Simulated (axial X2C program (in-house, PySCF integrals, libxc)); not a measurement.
# Testing model relations on NhC⁺

A bond curve at the PBE0 level, with spin–orbit coupling, was computed with an in-house relativistic program for diatomic molecules (basis Nh dyall-v2z [12s14p11d7f], C dyall-v2z [6s5p1d] (cores contracted in-house)) for the state Ω = 2 (⟨Sz⟩ = 0.97, ⟨Lz⟩ = 1.03 at PBE0). Its fit gives Re = 2.9306 Å, ωe = 151.3 cm⁻¹, ωexe = 2.26 cm⁻¹ and αe = 2.750e-03 cm⁻¹; the masses are 286.0000 and 12.0000 u. Two-component means X2C with spin–orbit coupling and atomic mean-field Coulomb and Gaunt terms.

(1) Find the reduced mass, Be and the force constant.

(2) Estimate De from a Morse curve and compare with the computed well depth of 0.255 eV to Nh+ + C.

(3) A Morse curve ties αe to the other constants (Pekeris). How well does that hold?

(4) Where do the fundamental and the first overtone lie?

(5) Estimate the centrifugal constant by the Kratzer relation.

Occupations by symmetry block were frozen at the best pattern of an incomplete PBE0 search. De is counted from the lowest determinant-based energies of the atoms at the same level, without counterpoise correction. Density functionals use the spin component along the axis (collinear). A 2c atom that is not at its ground J level misses part of its spin–orbit lowering, and De is too large by that part (0.04 eV or less for light atoms). This holds for PBE0. Other states lie close and PBE0, whose exact exchange favours high spin, may order them wrongly; the determinant shown need not be the ground state. The nearest other 2c determinant of the search, Ω = 1, lies 0.25 eV up at the distance of the search. The functionals have no current-density term, which raises determinants with orbital currents, atoms included. The atomic limit has a lower orbital projection than the molecule and lies lower at mean-field level, so De may be about a tenth of an eV too small. With several unpaired electrons one determinant need not be a pure state. Open-shell Ω = 0 determinants with evenly filled partner blocks cannot be reached by this program, so the Ω shown need not be the lowest component. The levels of this run spread widely (ωe from 145 to 184 cm⁻¹), so these constants depend on the method.

Answers

(1) From the PBE0 values: μ = 11.5168 u. Be = 16.8576/(μ Re²) = 0.1704 cm⁻¹. k = 5.8918×10⁻⁷ μ ωe² = 0.155 mdyn/Å.

(2) De(Morse) = ωe²/(4ωexe) = 0.314 eV against 0.255 eV computed, a ratio of 1.23. The extrapolation overshoots: the well softens faster than a Morse curve, or the lowest atomic limit lies below the one to which the curve heads.

(3) αe(Morse) = 6Be²/ωe × (√(ωexe/Be) − 1) = 3.043e-03 cm⁻¹; the PBE0 curve gives 2.750e-03 cm⁻¹, a ratio of 1.11.

(4) ν(1←0) = ωe − 2ωexe = 146.8 cm⁻¹; ν(2←0) = 2ωe − 6ωexe = 289.0 cm⁻¹.

(5) D = 4Be³/ωe² = 8.65e-07 cm⁻¹.

Cost: the calculation behind this (2 atoms in its input) needed 12 s of wall time on one thread of Arm Neoverse N1. The host was shared, so the time is rough.
